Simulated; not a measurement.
Species: Cm3+. Configuration: [Rn] 5f7. All-electron calculation, Dirac Kohn-Sham, PBE, spin-unpolarised, spherical densities, finite nucleus; open shells fill j = l - 1/2 first; Fermi nuclear charge, rms radius 5.8153 fm. Program: a radial shooting solver on a logarithmic mesh with Libxc functionals.

Spin-orbit splittings of the eigenvalues, e(l+1/2) - e(l-1/2), with zeta = 2 splitting/(2l+1) and mean radii in bohr:

shell  occ.  splitting (eV)  zeta (eV)  <r> j=l-1/2  <r> j=l+1/2
2p        6            4739       3159      0.04254      0.05333
3p        6            1104      736.1       0.1292       0.1486
3d       10           218.5      87.39       0.1278       0.1334
4p        6           294.0      196.0       0.2961       0.3337
4d       10           53.28      21.31       0.3287       0.3397
4f       14           14.39      4.110       0.3250       0.3303
5p        6           73.14      48.76       0.6354       0.7151
5d       10           10.92      4.367       0.7901       0.8178
5f        7           1.412     0.4035        1.191        1.224
6p        6           12.13      8.085        1.490        1.720

Timing: the calculation behind this took 0.23 s (wall time) on one thread (processor not recorded).
